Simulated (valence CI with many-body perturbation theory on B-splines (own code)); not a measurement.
Values are calculated unless marked as measured or tabulated.
**Ba XXIV: what the settings do**

Level of theory: configuration interaction combined with many-body perturbation theory (CI+MBPT): five valence electrons over a frozen Dirac-Fock core [Ar] 3d10, radial functions for each j: 6 s, 6 p, 5 d, 3 f, 1 g, with the one-electron correlation potential Σ1, the two-electron term Σ2, the three-electron term Σ3, Breit, model QED; selected CI, second order for the rest, scaled by the run's own slope (own B-spline code, finite nucleus).

No measured levels were compared; by estimate levels hold to about 250 cm⁻¹ or 0.2 % of their energy and the worst to 1 %, as in measured heavy ions of charge 2 to 7; those with d or f electrons hold less well. Among the levels kept, up to 640 cm⁻¹ of a level comes from second order outside the variational space, and about a tenth of that is noise between levels of different J, which matters for small intervals.

The reference run has the lowest level (4s^2 4p1/2^2 4p3/2) J=3/2 and an ionisation energy of 754.010 eV. Its largest variational space holds 9968 state functions.

Levels are named by their leading jj configuration (3d3/2^4 stands for four electrons in 3d with j = 3/2), which in mixed levels can hold well under half, so a name can repeat and another be missing. Letters in brackets count levels of one name in rising energy.

Changed runs:
A. Davidson tolerance 2e-05 → 0.0003
B. size limit of the variational space 10000 → 3000
C. lowest core n in screening and Σ2 1 → 2; highest l with Σ1, explicit Σ2 and valence Breit (higher l get mean screening factors) 3 → 1
D. Davidson tolerance 2e-05 → 0.03 (bad on purpose)

Excitation energies of the reference run in cm⁻¹, and shifts in cm⁻¹:

| Level | Reference | A | B | C | D |
| --- | --- | --- | --- | --- | --- |
| (4s^2 4p1/2 4p3/2^2) J=3/2 | 136128 | 0 | -2.8 | +124 | 0 |
| (4s^2 4p1/2 4p3/2^2) J=5/2 | 163486 | 0 | -3.4 | +150 | +0.1 |
| (4s^2 4p1/2 4p3/2^2) J=1/2 | 198960 | 0 | -6.1 | -197 | +0.1 |
| (4s^2 4p3/2^3) J=3/2 | 337628 | 0 | -10 | -48 | +0.2 |
| (4s 4p1/2^2 4p3/2^2) J=5/2 | 573192 | 0 | +5.9 | -1211 | +0.4 |
| (4s 4p1/2^2 4p3/2^2) J=3/2 | 640499 | 0 | +3.6 | -4140 | +0.3 |
| (4s 4p1/2^2 4p3/2^2) J=1/2 | 647492 | 0 | -3.3 | -1306 | +0.1 |
| (4s 4p1/2 4p3/2^3) J=3/2 [a] | 730927 | 0 | +4.1 |  | +0.4 |
| (4s^2 4p1/2^2 4d3/2) J=3/2 | 759138 | 0 | +12 |  | +0.2 |
| (4s 4p1/2 4p3/2^3) J=5/2 | 772162 | 0 | -5.0 |  | +0.5 |
| (4s^2 4p1/2^2 4d5/2) J=5/2 | 798842 | -0.1 | +12 |  | +0.8 |
| (4s 4p1/2 4p3/2^3) J=1/2 | 814546 | 0 | -6.5 | -8120 | +0.2 |
| Ionisation energy (eV) | 754.010 | 0 | -0.00056 | -0.031 | -2e-05 |

A blank means that the level has no clear partner in that run.

Timing: 5 timed runs behind this took 22 to 33 s of wall time each (median 31 s), on one thread of Intel Xeon 6975P-C (Granite Rapids). The hosts were shared with other jobs.
